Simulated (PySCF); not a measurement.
Ga(NMe2)2 (C4H12GaN2), SMILES C[N](C)[Ga+][N](C)C, charge +1.

Geometry optimised at PBE-D3(BJ)/def2-SVP. The multiplicity is an assumed one; other spin states were not compared. The isomer is the one that the SMILES or the coordinates give; other isomers of the formula were not compared. One conformer was computed; it need not be the lowest.

These are PBE-D3(BJ)/def2-SVP (PySCF 2.14.0) values and carry that method's errors.

Frequencies are harmonic and unscaled.

Modes within 1.5 cm⁻¹ of each other (mostly degenerate sets) share a row, with their intensities summed.

```json
[
 {"mode": "1–2", "ν (cm⁻¹)": "41", "IR (km/mol)": "1.1", "moving atoms (share of kinetic energy)": "Ga 38 %, C 27 %, N 21 %, H 14 %"},
 {"mode": "3", "ν (cm⁻¹)": "66", "IR (km/mol)": "0.0", "moving atoms (share of kinetic energy)": "C 66 %, H 34 %"},
 {"mode": "4–5", "ν (cm⁻¹)": "103", "IR (km/mol)": "5.8", "moving atoms (share of kinetic energy)": "H 58 %, N 24 %, C 17 %"},
 {"mode": "6–7", "ν (cm⁻¹)": "194", "IR (km/mol)": "0.0", "moving atoms (share of kinetic energy)": "H 97 %"},
 {"mode": "8–9", "ν (cm⁻¹)": "242", "IR (km/mol)": "2.4", "moving atoms (share of kinetic energy)": "C 36 %, H 27 %, N 21 %, Ga 15 %"},
 {"mode": "10–11", "ν (cm⁻¹)": "263", "IR (km/mol)": "9.2", "moving atoms (share of kinetic energy)": "H 58 %, N 30 %, C 10 %"},
 {"mode": "12", "ν (cm⁻¹)": "274", "IR (km/mol)": "0.0", "moving atoms (share of kinetic energy)": "C 65 %, H 32 %"},
 {"mode": "13", "ν (cm⁻¹)": "339", "IR (km/mol)": "2.4", "moving atoms (share of kinetic energy)": "C 42 %, H 35 %, Ga 20 %"},
 {"mode": "14", "ν (cm⁻¹)": "536", "IR (km/mol)": "0.0", "moving atoms (share of kinetic energy)": "C 46 %, N 29 %, H 25 %"},
 {"mode": "15", "ν (cm⁻¹)": "653", "IR (km/mol)": "4.0", "moving atoms (share of kinetic energy)": "C 45 %, Ga 30 %, H 16 %, N 9 %"},
 {"mode": "16", "ν (cm⁻¹)": "958", "IR (km/mol)": "0.0", "moving atoms (share of kinetic energy)": "C 39 %, H 34 %, N 27 %"},
 {"mode": "17", "ν (cm⁻¹)": "972", "IR (km/mol)": "147.2", "moving atoms (share of kinetic energy)": "H 39 %, C 33 %, N 24 %"},
 {"mode": "18–19", "ν (cm⁻¹)": "1034", "IR (km/mol)": "12.5", "moving atoms (share of kinetic energy)": "H 66 %, C 27 %"},
 {"mode": "20", "ν (cm⁻¹)": "1056", "IR (km/mol)": "0.0", "moving atoms (share of kinetic energy)": "H 81 %, C 19 %"},
 {"mode": "21", "ν (cm⁻¹)": "1063", "IR (km/mol)": "0.0", "moving atoms (share of kinetic energy)": "H 81 %, C 19 %"},
 {"mode": "22–23", "ν (cm⁻¹)": "1094", "IR (km/mol)": "1.4", "moving atoms (share of kinetic energy)": "H 72 %, C 19 %, N 9 %"},
 {"mode": "24–25", "ν (cm⁻¹)": "1172", "IR (km/mol)": "64.6", "moving atoms (share of kinetic energy)": "N 53 %, C 31 %, H 16 %"},
 {"mode": "26", "ν (cm⁻¹)": "1245", "IR (km/mol)": "0.0", "moving atoms (share of kinetic energy)": "H 40 %, N 37 %, C 23 %"},
 {"mode": "27", "ν (cm⁻¹)": "1264", "IR (km/mol)": "10.1", "moving atoms (share of kinetic energy)": "N 41 %, H 35 %, C 22 %"},
 {"mode": "28–29", "ν (cm⁻¹)": "1381", "IR (km/mol)": "4.7", "moving atoms (share of kinetic energy)": "H 88 %, C 10 %"},
 {"mode": "30–31", "ν (cm⁻¹)": "1390", "IR (km/mol)": "0.0", "moving atoms (share of kinetic energy)": "H 98 %"},
 {"mode": "32–33", "ν (cm⁻¹)": "1399", "IR (km/mol)": "36.4", "moving atoms (share of kinetic energy)": "H 97 %"},
 {"mode": "34–35", "ν (cm⁻¹)": "1405", "IR (km/mol)": "36.5", "moving atoms (share of kinetic energy)": "H 86 %, C 14 %"},
 {"mode": "36–37", "ν (cm⁻¹)": "1420", "IR (km/mol)": "50.4", "moving atoms (share of kinetic energy)": "H 96 %"},
 {"mode": "38–39", "ν (cm⁻¹)": "1442", "IR (km/mol)": "6.0", "moving atoms (share of kinetic energy)": "H 95 %"},
 {"mode": "40–43", "ν (cm⁻¹)": "2955", "IR (km/mol)": "57.2", "moving atoms (share of kinetic energy)": "H 97 %"},
 {"mode": "44–45", "ν (cm⁻¹)": "3037", "IR (km/mol)": "6.9", "moving atoms (share of kinetic energy)": "H 90 %, C 10 %"},
 {"mode": "46–47", "ν (cm⁻¹)": "3044", "IR (km/mol)": "0.0", "moving atoms (share of kinetic energy)": "H 90 %, C 10 %"},
 {"mode": "48–51", "ν (cm⁻¹)": "3075", "IR (km/mol)": "14.0", "moving atoms (share of kinetic energy)": "H 90 %, C 10 %"}
]
```
